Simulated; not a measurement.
W(CO)6 (WC6O6). Total charge 0; triplet. Geometry r2SCAN-D4/def2-SVP; atoms count from 1.

```tsv
atom	x (Å)	y (Å)	z (Å)
W1	0.000	0.001	0.000
C2	1.594	0.907	1.055
O3	2.457	1.503	1.541
C4	-1.593	-0.907	-1.055
O5	-2.456	-1.506	-1.540
C6	-0.385	-1.710	1.185
O7	-0.701	-2.670	1.745
C8	0.387	1.710	-1.184
O9	0.701	2.669	-1.748
C10	1.323	-1.055	-1.186
O11	2.059	-1.638	-1.847
C12	-1.324	1.056	1.185
O13	-2.060	1.639	1.848
```

In the def2 sets W takes a core potential; there is no spin–orbit coupling. At PBE0-D4/def2-TZVP a singlet of charge 0 lies 3.19 eV below the triplet, each at its own geometry.

(1) Estimate the Mulliken populations from the PBE0/def2-TZVP orbitals of the program.

(2) Where does the spin sit?

(3) And the Mayer bond orders between heavy atoms (over 0.3)?

Answers

(1) 
| atom | charge (e) | spin (α − β) | d electrons |
| --- | --- | --- | --- |
| W1 | 0.40 | 0.92 | 4.42 |
| C2 | -0.02 | 0.12 | – |
| O3 | -0.08 | 0.14 | – |
| C4 | -0.02 | 0.13 | – |
| O5 | -0.08 | 0.14 | – |
| C6 | -0.02 | 0.12 | – |
| O7 | -0.08 | 0.14 | – |
| C8 | -0.02 | 0.13 | – |
| O9 | -0.08 | 0.14 | – |
| C10 | 0.08 | 0.01 | – |
| O11 | -0.08 | 0.01 | – |
| C12 | 0.08 | 0.01 | – |
| O13 | -0.08 | 0.01 | – |
Mulliken values depend strongly on the basis.

(2) Summed by element: W 0.92, C 0.52, O 0.56, of 2 unpaired in all. Largest on single atoms: W1 0.92, O9 0.14, O5 0.14.

(3) W1–C2 0.84 (2.12 Å); W1–C4 0.84 (2.12 Å); W1–C6 0.84 (2.12 Å); W1–C8 0.84 (2.11 Å); W1–C10 0.95 (2.07 Å); W1–C12 0.95 (2.07 Å); C2–O3 2.26 (1.16 Å); C4–O5 2.26 (1.16 Å); C6–O7 2.26 (1.16 Å); C8–O9 2.26 (1.16 Å); C10–O11 2.31 (1.15 Å); C12–O13 2.31 (1.15 Å).
